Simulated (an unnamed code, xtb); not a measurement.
Breaking the Al1–H2 bond in AlClFH (SMILES [F][AlH][Cl]) (multiplicity 1 held, fragments rigid). Energies count from the point at 1.555 Å.
Geometry at that point (charge 0, multiplicity 1):
```csv
atom,x (Å),y (Å),z (Å)
Al,-0.5612,0.1772,-0.4707
H,-1.7558,-0.3699,-1.3032
F,-0.2159,1.7862,-0.4960
Cl,0.6468,-1.0594,0.6992
```

R- and RO- levels are restricted; in cc, def2 and unpolarised 6-31G sets they are followed outwards from rest. U- levels take the lowest unrestricted solution at each point, which mixes spins at long bonds. Curves can end on different states.

Frozen-core correlation.

Run with the unnamed code (Gaussian basis) for Hartree–Fock, density functionals and correlated methods; xtb for the GFN methods. Values without a source in brackets are computed. The GFN methods have no spin term and hold the electronic entropy of 300 K.

Problem. One of these levels gives 341.0 kJ/mol for the energy at R = 4.977 Å. Which one is it?
(A) U-MP2/cc-pV(D+d)Z
(B) U-HF/cc-pV(D+d)Z
(C) GFN2-xTB
(D) R-CCSD/cc-pV(D+d)Z

Solution. A, U-MP2/cc-pV(D+d)Z. The others give 442.1 (GFN2-xTB), 285.3 (U-HF/cc-pV(D+d)Z), 387.0 (R-CCSD/cc-pV(D+d)Z). This far out R-CCSD ends too high, which is a failure of coupled cluster on a closed-shell reference and not the bond's true energy.

Doubts at one or more of the structures used: a spin-contaminated determinant (U-HF/cc-pV(D+d)Z, U-MP2/cc-pV(D+d)Z); other coupled-cluster roots lie near (R-CCSD/cc-pV(D+d)Z); a restricted determinant that unrestricted orbitals would lower (R-CCSD/cc-pV(D+d)Z).

The unnamed code is a first-principles code.
